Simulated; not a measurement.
An input meant for Al(NCMe)H3 (C2H6AlN) (charge 0, singlet; scaled by 0.96).

```yaml
crystal:
  periodic: [false, false, false]
  atoms:
    - {symbol: Al, position_ang: [0.000665, 0.006294, -2.305884]}
    - {symbol: N, position_ang: [-0.008159, 0.002045, -0.366540]}
    - {symbol: C, position_ang: [-0.005421, -0.001362, 0.744536]}
    - {symbol: C, position_ang: [0.000044, -0.005888, 2.131283]}
    - {symbol: H, position_ang: [-0.991357, -0.039545, 2.494032]}
    - {symbol: H, position_ang: [0.470100, 0.869041, 2.490685]}
    - {symbol: H, position_ang: [0.526251, -0.850821, 2.484612]}
    - {symbol: H, position_ang: [1.521351, 0.007543, -2.546487]}
    - {symbol: H, position_ang: [-0.757450, 1.321654, -2.560668]}
    - {symbol: H, position_ang: [-0.756024, -1.308961, -2.565560]}
basis:
  gaussian: {orbitals: aug-cc-pVDZ}
magnetization: {spin_polarized: true, initial_magnetization: 1}
hamiltonian: {xc: {name: BHLYP}, dispersion: d4}
scf: {omitted_lower_state_checks: [starts]}
output: {forces: true}
```

```sh
$ dft run in.yaml --threads 4 --pin off --events-out ev --progress --plain --max-ram 3916MiB
```

(1) Predict how the program answers.

Answers

(1) The input was rejected before any iteration. The number of unpaired electrons doesn't fit the electron count.
```
Error: a molecule whose nuclei and cores have a total charge of 38 cannot have a net charge of 0 together with 1 unpaired electrons
```

Run time: the run behind this (10 atoms in its input) lasted 0.05 s of wall time on 4 threads of Arm Neoverse N1. The host was shared with other jobs. The program was a development build.
